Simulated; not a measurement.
Molecule: sum formula Si$_{2}$H$_{4}$F$_{2}$ (charge 0, singlet). SMILES: F[SiH2][SiH2]F

Atoms: F1, Si2, Si3, F4, H5, H6, H7, H8. Bonds: F1-Si2, Si2-Si3, Si2-H5, Si2-H6, Si3-F4, Si3-H7, Si3-H8.

Optimised bond lengths (Å) and angles (degrees) at several levels: HF/def2-TZVP with the program; SVWN5/def2-TZVP with the program; PBE/def2-TZVP with the program; PBE0/def2-TZVP with the program; wB97X-V/def2-TZVP with the program.

```tsv
coordinate	HF/def2-TZVP	SVWN5/def2-TZVP	PBE/def2-TZVP	PBE0/def2-TZVP	wB97X-V/def2-TZVP
F1-Si2	1.584	1.607	1.627	1.607	[?]
Si2-Si3	2.371	2.336	2.366	2.356	[?]
Si2-H5	1.473	1.496	1.496	1.485	[?]
Si3-F4	1.584	1.607	1.627	1.607	[?]
F1-Si2-Si3	108.1	107.4	107.7	107.8	[?]
F1-Si2-H5	108.0	108.1	108.1	108.1	108.1
```

### Question
Fill in the missing entries.

### Answer

- F1-Si2, wB97X-V/def2-TZVP: 1.612
- Si2-Si3, wB97X-V/def2-TZVP: 2.353
- Si2-H5, wB97X-V/def2-TZVP: 1.483
- Si3-F4, wB97X-V/def2-TZVP: 1.612
- F1-Si2-Si3, wB97X-V/def2-TZVP: 107.6
